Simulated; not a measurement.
Start from `NC(F)=[Se]` and change one atom or group to get `OC(F)=[Se]`.

PBE0-D4/def2-TZVP geometries, multiplicity 1. Each molecule was computed in one conformer, which needn't be the lowest.

Scalar relativity is left out up to krypton.

```json
{"property": "HOMO energy (PBE0/def2-TZVPP) / eV", "`NC(F)=[Se]`": "-6.36"}
{"property": "HOMO–LUMO gap (B3LYP/def2-TZVPP) / eV", "`NC(F)=[Se]`": "4.80"}
{"property": "HOMO energy (ωB97M-V/def2-TZVPP) / eV", "`NC(F)=[Se]`": "-8.51"}
{"property": "ideal-gas entropy at 298 K and 1 bar (rigid rotor, harmonic PBE0-D4/def2-TZVP) / J/(mol·K)", "`NC(F)=[Se]`": "297"}
{"property": "HOMO energy (B3LYP/def2-TZVPP) / eV", "`NC(F)=[Se]`": "-6.13"}
{"property": "HOMO–LUMO gap (PBE0/def2-TZVPP) / eV", "`NC(F)=[Se]`": "5.27"}
```

(1) What does the change do to each property? (Estimate.)

## Answers

(1) The calculation gave: 
```json
{"property": "HOMO energy (PBE0/def2-TZVPP) / eV", "`OC(F)=[Se]`": "-6.96", "shift": "-0.60"}
{"property": "HOMO–LUMO gap (B3LYP/def2-TZVPP) / eV", "`OC(F)=[Se]`": "4.73", "shift": "-0.07"}
{"property": "HOMO energy (ωB97M-V/def2-TZVPP) / eV", "`OC(F)=[Se]`": "-9.12", "shift": "-0.61"}
{"property": "ideal-gas entropy at 298 K and 1 bar (rigid rotor, harmonic PBE0-D4/def2-TZVP) / J/(mol·K)", "`OC(F)=[Se]`": "290", "shift": "-7"}
{"property": "HOMO energy (B3LYP/def2-TZVPP) / eV", "`OC(F)=[Se]`": "-6.72", "shift": "-0.59"}
{"property": "HOMO–LUMO gap (PBE0/def2-TZVPP) / eV", "`OC(F)=[Se]`": "5.20", "shift": "-0.07"}
```

With PBE0 the HOMO falls by 0.60 eV and the LUMO falls by 0.66 eV, so the gap narrows by about 0.06 eV. PBE moves the HOMO by -0.55 eV and ωB97M-V by -0.61 eV. The zero-point energy changes by -31.2 kJ/mol with -3 modes.

B3LYP here is the variant with VWN-RPA as its local correlation; programs differ in this.

Spin–orbit coupling is left out; it splits and shifts lone-pair levels of the heavy atoms by tenths of an eV.

Positive LUMOs are unbound, so they and the gaps depend on the basis.

Wall-clock times of runs on species here (5 to 6 atoms): PBE0-D4/def2-TZVPP single point (2 runs), 2.5 to 2.7 s each; B97M-V/def2-TZVPP single point (2 runs), 7 to 9 s each; wB97M-V/def2-TZVPP single point (2 runs), 11 s each; PBE0-D4/def2-TZVP relaxation (2 runs), 24 s each; PBE0-D4/def2-TZVP vibrational analysis (2 runs), 70 to 86 s each. They ran on 2 threads of Arm Neoverse V1. The hosts were shared with other jobs. The program was a development build.
